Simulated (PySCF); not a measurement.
# Calculated NMR parameters of [SiH3][SiH2]O[C@]12C[C@H]1C2

```
Formula                               : C4H10OSi2
SMILES                                : [SiH3][SiH2]O[C@]12C[C@H]1C2
Point group of the computed structure : C1
Degrees of unsaturation               : 2
Carbon signals                        : 3
Proton signals                        : 5
```

Bonds (- single, = double, # triple, : aromatic): Si1-Si2, Si2-O3, O3-C4, C4-C5, C5-C6, C6-C7, C6-C4, C7-C4. Si1 carries H8, H9, H10; Si2 carries H11, H12; C5 carries H13, H14; C6 carries H15; C7 carries H16, H17. Stereochemistry as in [SiH3][SiH2]O[C@]12C[C@H]1C2. H16 is cis to C5 on the ring; H13 is cis to C7 on the ring; H17 is trans to C5 on the ring; H14 is trans to C7 on the ring.

- NMR shieldings at PBE0/pcSseg-1/GIAO
- structure optimised with GFN2-xTB
- program: PySCF 2.14.0 with density-fitted response routines
- in vacuum, a single conformation, averaged over atoms made equivalent by symmetry, fast rotation or ring inversion, relativity neglected

δ = σ(ref) − σ, references computed at the same level: 1H, 13C, 29Si against TMS; 17O vs H2O.

```tsv
carbon	δC, type	δH (multiplicity)	HMBC from (2–3 bonds)	span of the C tensor (ppm)
C4	55.2, C	–	H11/H12, H15, H14/H17, H13/H16	86
C5/C7	34.6, CH2	H13 0.75 (m); H14 1.97 (m)	H15, H14/H17, H13/H16	29
C6	3.0, CH	2.07 (m)	H14/H17, H13/H16	50
```

Other nuclei:
```json
{"atoms": "H11/H12", "nucleus": "1H", "environment": "hydrogen on a silicon bonded to O, Si", "δ (ppm)": "5.10", "σ (ppm)": "26.62"}
{"atoms": "H8/H9/H10", "nucleus": "1H", "environment": "hydrogen on a silicon bonded to Si", "δ (ppm)": "3.44", "σ (ppm)": "28.28"}
{"atoms": "Si2", "nucleus": "29Si", "environment": "silicon bonded to O, Si, 2 H", "δ (ppm)": "-28.0", "σ (ppm)": "377.2"}
{"atoms": "Si1", "nucleus": "29Si", "environment": "silicon bonded to Si, 3 H", "δ (ppm)": "-119.4", "σ (ppm)": "468.6"}
{"atoms": "O3", "nucleus": "17O", "environment": "oxygen bonded to C, Si", "δ (ppm)": "-6.1", "σ (ppm)": "342.2"}
```

- Carbon types of the structure: 1 × C, 1 × CH, 2 × CH2, leaving 5 H on heteroatoms.
- δC 55.2, 34.6, 3.0: three-membered-ring carbon.
- δH 5.10: hydrogen on a silicon bonded to O, Si.
- δH 3.44: hydrogen on a silicon bonded to Si.
- δH 2.07, 1.97, 0.75: hydrogen on a three-membered-ring carbon.

Shifts are as computed. Against solution values, carbons near 30 ppm lie about +3 ppm off and those near 130 ppm about +5 ppm. Of 1211 compounds with measured shifts, 218 miss one by over three times the rms of a fit or turn the order of signals round; such compounds aren't used in these exercises. Experimental scales use liquid or dissolved standards, which lie at an offset from isolated H2O (liquid H2O: subtract about 36 ppm). No couplings were computed; multiplicities are counted from neighbouring protons, with m where these are inequivalent, close in shift, in a saturated or five-membered ring or joined by F or P, and br s for small geminal =CH2 splittings.

Run time: the PBE0/pcSseg-1 NMR shielding run behind this (17 atoms in its input) needed 33 s of wall time on one thread of Arm Neoverse V2, with a peak memory of 0.83 GiB. The host was shared with other jobs, which can slow a run.
